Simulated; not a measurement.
Consider the isomerisation: `O[SiH]1B[SiH2]C1` → `B1C[SiH2][SiH2]O1`.

Isolated molecules relaxed with PBE0-D4/def2-TZVP; ΔE leaves out vibrations. CBS: MP2 limit from def2 TZ/QZ plus the TZ coupled-cluster correction, frozen cores. DFT in def2-TZVPP. B3LYP here is the variant with VWN-RPA as its local correlation; programs differ in this. One conformer a species, not always the lowest. Close contacts that the SMILES don't draw, and that count in the energies: H···B 1.32 Å in `O[SiH]1B[SiH2]C1`.

```csv
species,B3LYP-D4 energy (Eh)
`O[SiH]1B[SiH2]C1`,-721.52856
`B1C[SiH2][SiH2]O1`,-721.60601
```

Question: Work out ΔE.

Answer: ΔE = (-721.60601) − (-721.52856) = -0.07745 Eh = -203.3 kJ/mol. CCSD(T)/CBS gives -190.1 kJ/mol.

Largest T1 diagnostic among the species: 0.014.

In def2-TZVPP, CCSD(T) changes the Hartree–Fock value by +71.7 kJ/mol (the triples alone add +10.7 kJ/mol) and MP2 changes it by +80.7 kJ/mol. From PBE to PBE0 (25 % exact exchange), in def2-TZVPP and without D4, ΔE moves by −13.5 kJ/mol.

Wall times of runs on species here (12 atoms): PBE0-D4/def2-TZVPP single point (2 runs), 2.5 to 3 s each; CCSD(T)/def2-TZVPP single point (2 runs), 98 s to 2.5 min each. They ran on 4 threads of AMD EPYC 9R14 or Arm Neoverse V2. The hosts were shared, and the program was a development build.
